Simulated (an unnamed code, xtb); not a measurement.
**Two structures of CHFOSn**

Structure a is a singlet given by its coordinates and structure b is `O=[C](F)[SnH]`, a singlet. Both are isolated molecules in the gas phase, relaxed with B3LYP-D3(BJ)/def2-SVP; the shapes shown needn't be the lowest conformers.

a (Å):

```yaml
atoms:
  - { symbol: C, position_ang: [1.6240, -0.2140, -0.4138] }
  - { symbol: F, position_ang: [-1.3884, -0.5170, -0.8377] }
  - { symbol: O, position_ang: [1.5354, 0.9972, -0.5911] }
  - { symbol: Sn, position_ang: [-0.3003, -0.0799, 0.7485] }
  - { symbol: H, position_ang: [2.4748, -0.7743, -0.8849] }
```

Close contacts (Å): C1–O3 1.23, C1–Sn4 2.25, F2–Sn4 1.97, O3–Sn4 2.51, C1–H5 1.12.

b (Å):

```yaml
atoms:
  - { symbol: C, position_ang: [0.1604, 0.1641, -0.1184] }
  - { symbol: F, position_ang: [-0.6011, -0.9523, 0.1434] }
  - { symbol: O, position_ang: [-0.0165, 1.1571, 0.5043] }
  - { symbol: Sn, position_ang: [1.6136, -0.1888, -1.8195] }
  - { symbol: H, position_ang: [2.7880, -0.7798, -0.6102] }
```

Problem. Estimate which is lower in electronic energy at CCSD(T)/def2-TZVPP, and by roughly how much.

Solution. The CCSD(T)/def2-TZVPP calculation puts structure a lower, by 0.828 eV.

The same difference at several levels:

```csv
level,geometry,E(b) − E(a) (eV),departure from the last row (eV),"job, with rough time for the two"
B3LYP-D3(BJ)/def2-SVP,B3LYP-D3(BJ)/def2-SVP,+0.621,−0.207,"optimisation, 63 s"
HF/def2-TZVPP,B3LYP-D3(BJ)/def2-SVP,+0.705,−0.122,part of the CCSD(T) run
MP2/def2-TZVPP,B3LYP-D3(BJ)/def2-SVP,+0.906,+0.079,part of the CCSD(T) run
CCSD(T)/def2-TZVPP,B3LYP-D3(BJ)/def2-SVP,+0.828,,"single point, 2.5 min"
```

None of the levels shown reverses the order. The largest departure from CCSD(T)/def2-TZVPP is that of B3LYP-D3(BJ)/def2-SVP, 0.207 eV. Levels run at GFN2-xTB geometries aren't shown.

With harmonic frequencies from B3LYP-D3(BJ)/def2-SVP (ideal gas, rigid rotor, one conformer each, 298.15 K, 1 atm): on the last row, ΔE + ΔZPE = +0.744, ΔH = +0.747, ΔG = +0.730 eV.

The T1 diagnostic of structure a is large, so the coupled-cluster value is less sure. The correlated steps freeze 7 core orbitals; the filled d shell of Sn is correlated, in a basis made for valence electrons. Atoms past krypton carry core potentials in the def2 sets and no spin–orbit term is included. Codes used: unnamed code; the last row on 1 thread of Intel(R) Xeon(R) Platinum 8375C CPU @ 2.90GHz (Ice Lake) on a shared host.
